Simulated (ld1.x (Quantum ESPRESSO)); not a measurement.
## PBE ultrasoft dataset for zirconium (Zr), scalar-relativistic all-electron reference.

Zr (Z = 40), ultrasoft, made with ld1.x (Quantum ESPRESSO) 7.5 (PBE, scalar-relativistic). Core [Ar] 3d10, reference 4s2 4p6 4d2 5s1.75 5p0.25. Waves: 4s (bound): rcut 1.60, rcutus 1.80 bohr; 5s (bound): rcut 1.60, rcutus 1.80 bohr; 4p (bound): rcut 0.40, rcutus 0.50 bohr; 5p (bound): rcut 0.40, rcutus 0.50 bohr; 4d (bound): rcut 2.50, rcutus 2.95 bohr; 4d channel at 0.2 Ry: rcut 2.50, rcutus 2.95 bohr; 4f channel at 0.1 Ry: rc 2.55 bohr. Local part: the f channel. Core correction: Bessel-smoothed model core inside 0.45 bohr. Augmentation charge: PSQ, radius 0.35 bohr.

All-electron outer shells of the reference configuration (PBE, scalar-relativistic, ld1.x):

```csv
shell,level (eV),outermost node (bohr),outermost maximum (bohr)
3p,-317.98,0.18,0.40
3d,-175.03,–,0.35
4s,-54.83,0.55,1.08
4p,-32.78,0.56,1.17
5s,-4.63,1.47,3.15
4d,-3.87,0.58,1.59
5p,-1.63,1.70,4.10
```

Question: Does this generation succeed?

Answer: No. ld1.x (Quantum ESPRESSO) 7.5 stopped with "chargeps: negative rho": the pseudo-density turned negative during the self-consistent test, most likely because a state had been found with a wrong node count and its wave set to zero before. The 4p radius of 0.50 bohr lies inside the outermost node of the all-electron wave at 0.56 bohr. Before that it printed "Warning: n=2, l=1 expected 0 nodes, found 1".

Run time: the calculation behind this lasted 0.19 s of wall time on one thread (processor not recorded).
